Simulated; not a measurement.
Geometry optimisation, UKS LDA/def2-SVP.

Input:

```yaml
crystal:
  periodic: [false, false, false]
  atoms:
    - { symbol: B, position_ang: [0.483996, -2.047221, 0.085502] }
    - { symbol: H, position_ang: [-1.243442, -0.257278, 0.141431] }
    - { symbol: H, position_ang: [0.55437, -2.563093, 1.188443] }
    - { symbol: H, position_ang: [0.356646, -2.704377, -0.934204] }
    - { symbol: "N", position_ang: [0.676222, -0.605719, -0.029768] }
    - { symbol: C, position_ang: [-0.277016, 0.227919, 0.011644] }
    - { symbol: C, position_ang: [-0.151449, 1.693652, -0.09627] }
    - { symbol: H, position_ang: [-0.549158, 2.193155, 0.814216] }
    - { symbol: H, position_ang: [-0.760542, 2.083738, -0.940771] }
    - { symbol: H, position_ang: [0.910474, 1.979223, -0.240423] }
magnetization:
  spin_polarized: true
basis:
  gaussian: { orbitals: def2-SVP }
hamiltonian:
  xc: lda
relax:
  f_tol: 0.03
  max_steps: 50
```

Launched with:

```bash
$ dft run input.yaml --threads 2 --pin off --max-ram 3072MiB --backend cpu --events-out ev --progress --plain --runs-dir out
```

Question: Where does it end, and by what steps?

Answer: It converged. After 8 steps the energy has fallen by 0.821 eV; N5 moved furthest, 0.78 Å.

```tsv
step	energy less start (eV)	largest force component (eV/Å)	accepted
0	0.0000	2.738	yes
1	-0.2695	1.521	yes
2	-0.4766	1.929	yes
3	-0.6549	1.153	yes
4	-0.7616	0.803	yes
5	-0.7984	0.699	yes
6	-0.8175	0.259	yes
7	-0.8207	0.037	yes
8	-0.8208	0.015	yes
```

```xyz
10
Properties=species:S:1:pos:R:3
B 0.627 -1.999 0.066
H -1.813 0.211 0.175
H 1.041 -2.440 1.128
H 0.824 -2.578 -0.992
N -0.066 -0.843 0.062
C -0.701 0.238 0.057
C -0.087 1.582 -0.095
H -0.327 2.219 0.786
H -0.512 2.104 -0.981
H 1.013 1.507 -0.206
```

Whether the end is a true minimum wasn't checked by a vibrational analysis.

The run took 6 s on 2 threads of INTEL(R) XEON(R) PLATINUM 8581C CPU @ 2.10GHz (Emerald Rapids) (shared host), peak memory 0.15 GiB.
